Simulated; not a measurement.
Consider the cleavage of the Si–Si bond: `C[SiH](F)[SiH2]F` + `O[SiH](O)F` → `O[SiH](F)O[SiH2]F` + `C[SiH2]F`.

Gas-phase electronic energies from the program, PBE0-D4/def2-TZVP geometries. CBS: MP2 limit from def2 TZ/QZ plus the TZ coupled-cluster correction, frozen cores. This one scheme is used for every species. DFT in def2-TZVPP. HSE06 is defined as in plane-wave codes. Each species was taken in one conformer, which may not be the lowest.

`C[SiH](F)[SiH2]F`:

Cartesian coordinates in Å:
```
C -1.008 1.409 -0.080
Si -0.292 -0.058 0.808
F -1.480 -1.057 1.237
Si 1.178 -1.289 -0.561
F 2.339 -0.289 -1.056
H -1.550 1.104 -0.978
H -1.693 1.961 0.568
H -0.203 2.086 -0.382
H 0.391 0.372 2.059
H 1.825 -2.419 0.155
H 0.493 -1.817 -1.771
```

`O[SiH](O)F`:

Z-matrix (Å, degrees):
```
Si
O 1 1.619
F 1 1.595 2 111.7
O 1 1.630 2 108.7 3 118.8
H 1 1.469 2 107.5 3 -117.0
H 2 0.959 1 118.7 3 -79.5
H 4 0.958 1 118.6 2 -158.0
```

`O[SiH](F)O[SiH2]F`:

```xyz
10

O     1.061   -1.372    1.850
Si    0.024   -1.189    0.621
F     0.506   -2.024   -0.646
O    -0.058    0.362    0.155
Si   -0.420    1.494   -0.949
F    -1.935    1.316   -1.406
H     1.958   -1.044    1.777
H    -1.278   -1.697    1.060
H     0.430    1.333   -2.147
H    -0.289    2.821   -0.315
```

`C[SiH2]F`:

```xyz
8

C     0.040   -0.879    0.442
Si   -0.018    0.759   -0.424
F    -0.655    1.857    0.557
H    -0.962   -1.206    0.728
H     0.469   -1.638   -0.219
H     0.655   -0.826    1.342
H     1.342    1.230   -0.789
H    -0.871    0.704   -1.637
```

CCSD(T)/CBS gives -148.9 kJ/mol.

Question: Another level gave -150.3 kJ/mol. Which?
A. CCSD(T)/def2-TZVPP
B. HSE06/def2-TZVPP
C. r2SCANh/def2-TZVPP
D. LDA (SPW92)/def2-TZVPP

Answer: A. CCSD(T)/def2-TZVPP -150.3, r2SCANh -143.8, HSE06 -129.7, LDA (SPW92) -124.1 kJ/mol.

Largest T1 diagnostic among the species: 0.012.

Leaving LDA and LC-ωPBE aside and taking each functional with its dispersion term where it has one, the values, not all of them listed here, spread over 39.4 kJ/mol, from BHLYP-D4 to PBE-D4. LDA lies −5.1 kJ/mol from PBE without D4. From BLYP to BHLYP (50 % exact exchange), in def2-TZVPP and without D4, ΔE moves by −21.4 kJ/mol.

CCSD(T)/CBS has its own doubt, a few kJ/mol and more with outer-core shells, so smaller differences from it don't rank the levels.

Wall times of runs on species here (7 to 11 atoms): LC-wPBE/def2-TZVPP single point (2 runs), 1.6 to 2.2 s each on 2 to 4 threads; PBE-D4/def2-TZVPP single point (4 runs), 1.6 to 2.4 s each on 2 to 4 threads; PBE0-D4/def2-TZVPP single point (4 runs), 1.7 to 2.9 s each on 2 to 4 threads; PBE0-D4/def2-TZVP relaxation (4 runs), 10 to 72 s each on 2 to 4 threads; CCSD(T)/def2-TZVPP single point (4 runs), 1.9 s to 3.3 min each on 2 to 4 threads, plus one NVIDIA H100 GPU for 2 of the runs; PBE0-D4/def2-TZVP vibrational analysis (4 runs), 54 s to 2.2 min each on 2 to 4 threads. They ran on various AMD EPYC and Arm Neoverse processors (where recorded). Some hosts and some GPUs were shared with other jobs. The program was a development build.
